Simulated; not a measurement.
Total energies of (Me2Ga-mu-NCS)2 (C₆H₁₂Ga₂N₂S₂) from the program at PBE0-D4/def2-SVP, gas phase (1 Eh = 27.2114 eV = 2625.5 kJ/mol). The reference geometry is relaxed at r2SCAN-D4/def2-SVP.

```json
{"state": "charge 0 singlet", "geometry": "reference", "energy (Eh)": "-4989.42011"}
{"state": "charge 1 doublet", "geometry": "reference", "energy (Eh)": "-4989.10313"}
{"state": "charge -1 doublet", "geometry": "reference", "energy (Eh)": "-4989.42033"}
{"state": "free Ga atom (doublet)", "geometry": "–", "energy (Eh)": "-1924.30552"}
{"state": "free C atom (triplet)", "geometry": "–", "energy (Eh)": "-37.76066"}
{"state": "free N atom (quartet)", "geometry": "–", "energy (Eh)": "-54.47898"}
{"state": "free S atom (triplet)", "geometry": "–", "energy (Eh)": "-397.83788"}
{"state": "free H atom (doublet)", "geometry": "–", "energy (Eh)": "-0.50029"}
```

(1) Work out the vertical ionisation energy to the doublet.

(2) Work out the vertical electron affinity, to the doublet.

(3) Give the fundamental gap IE − EA, the Mulliken electronegativity (IE + EA)/2 and the hardness (IE − EA)/2.

(4) What is the binding energy per atom against free atoms?

(1) E(charge 1 doublet) − E(charge 0 singlet) = -4989.10313 − (-4989.42011) = 0.31698 Eh = 8.63 eV. For comparison, −ε of the highest occupied level is 7.20 eV at this level, 1.43 eV less.

(2) E(charge 0 singlet) − E(charge -1 doublet) = -4989.42011 − (-4989.42033) = 0.00022 Eh = 0.01 eV; so near zero that its sign isn't settled. The basis lacks diffuse functions, which makes affinities too small.

(3) From the values in Eh: IE − EA = 0.31698 − 0.00022 = 0.31676 Eh = 8.62 eV; (IE + EA)/2 = 4.32 eV; (IE − EA)/2 = 4.31 eV. The HOMO–LUMO gap of the same run is 5.79 eV, 2.83 eV smaller than the fundamental gap.

(4) Atoms: 2 × (-1924.30552) + 6 × (-37.76066) + 2 × (-54.47898) + 2 × (-397.83788) + 12 × (-0.50029) = -4985.81220 Eh. Binding: -4985.81220 − (-4989.42011) = 3.60791 Eh = 98.18 eV, or 4.09 eV for each of 24 atoms (no zero-point energy, no counterpoise term).

At PBE0-D4/def2-SVP the highest occupied level of the charge -1 doublet lies above zero (up to 1.48 eV). Energy differences put its binding near zero (0.01 eV; vertical, to the charge 0 singlet, at PBE0-D4/def2-SVP), which leaves it undecided.

Timing: 3 timed runs behind this (PBE0-D4/def2-SVP single point; inputs of 24 atoms) needed 15 to 34 s of wall time each, on 4 threads of Arm Neoverse V2. Launch command: `dft run in.yaml --threads 4 --pin off --events-out ev --progress --plain --max-ram 6963MiB`. The hosts were shared, so the times are rough. The program was a development build.
